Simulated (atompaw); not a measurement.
PBE PAW (atompaw) dataset for germanium (Ge), scalar-relativistic all-electron reference.

The input file (atompaw 4.2.0.5):

```
Ge 32
GGA-PBE scalarrelativistic loggrid 1500 logderivrange -4 5 226
4 4 3 0 0 0
4 1 2
0 0 0
c
c
c
v
c
c
v
v
2
2.05 1.65 1.65 1.35
y
1.55
n
y
0.35
n
y
2.2
n
custom polynom2 7 10 vanderbiltortho besselshape
3 0 vpsmatchnc
2.05
2.05
2.05
2.05
1.35
1.35
PWSCFOUT
UPFDX 0.0125d0 UPFXMIN -7.d0 UPFZMESH 32.d0
END
```

Command:

```bash
atompaw < Ge.input > Ge.log
```

The program printed (summary file):

```
[... start of the log left out ...]
   Valence                  :     -315.20932603732518

 PAW parameters:
       lmax =            2
         rc =    2.0509556469435419
        irc =         1065
   rc_shape =    1.6615057991121418
    rc_vloc =    1.6615057991121418
    rc_core =    1.3573841032319487
   Vloc: VPS match (norm-conservation) with l= 3;e=   0.0000E+00
   Projector type: improved polynomial pseudization + Vanderbilt ortho.
   Bessel compensation charge shape zeroed at   1.6615E+00

 Number of basis functions     6
 No.   n  nodes  l      Energy         Cp coeff         Occ
  1    4    3    0   -0.8622475E+00  0.6516261E+02  0.2000000E+01
  2  999    4    0    0.1550000E+01  0.5853085E-01  0.0000000E+00
  3    4    2    1   -0.2863083E+00  0.2755122E+04  0.2000000E+01
  4  999    3    1    0.3500000E+00  0.5811607E+03  0.0000000E+00
  5    3    0    2   -0.2154307E+01  0.4203826E+01  0.1000000E+02
  6  999    1    2    0.2200000E+01 -0.6447832E+01  0.0000000E+00

 Eigenvalues of overlap operator (in the basis of projectors):
    1       -7.30947600E-04
    2        6.55332780E-01
    3        4.99402711E+00
    4        2.77724028E+02
    5        1.63169558E+04
    6        2.28390761E+04

The overlap operator has at least one negative eigenvalue!
It might be not positive definite...
Program is stopping.
This probably means that your projectors are too similar
or that your PAW basis is incomplete.
Advice: try to change your input parameters (f.i. : reference energies).
```

The run stopped because the overlap operator built from these waves and projectors is not positive definite.

The run took about 5.1 s on one core of a shared server CPU.
